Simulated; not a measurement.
The gradient vanishes at this geometry of B2(CH3)4 (point group D2).

```xyz
18

B      0.5193     0.0345    -0.6540
B     -0.5193     0.0345     0.6540
C      0.3284    -0.9835    -1.8454
H      0.9189    -1.8762    -1.5556
H     -0.6976    -1.3430    -2.0104
H      0.7537    -0.6384    -2.8016
C     -0.3284    -0.9835     1.8454
H     -0.9189    -1.8762     1.5556
H      0.6976    -1.3430     2.0104
H     -0.7537    -0.6384     2.8016
C      1.7227     1.0530    -0.7373
H      2.1154     1.4125     0.2249
H      2.5580     0.7086    -1.3681
H      1.3062     1.9457    -1.2466
C     -1.7227     1.0530     0.7373
H     -2.1154     1.4125    -0.2249
H     -2.5580     0.7086     1.3681
H     -1.3062     1.9457     1.2466
```
Charge 0, spin multiplicity 1.

Q: A frequency calculation with PBE-D3(BJ)/def2-TZVP, restricted follows. What does it show?

A: Minimum. Harmonic wavenumbers (cm⁻¹): 70, 85, 91, 114, 119, 135, 139, 236, 324, 376, 416, 530 (the lowest ones). The finite-difference Hessian keeps the D3 coordination weights fixed.
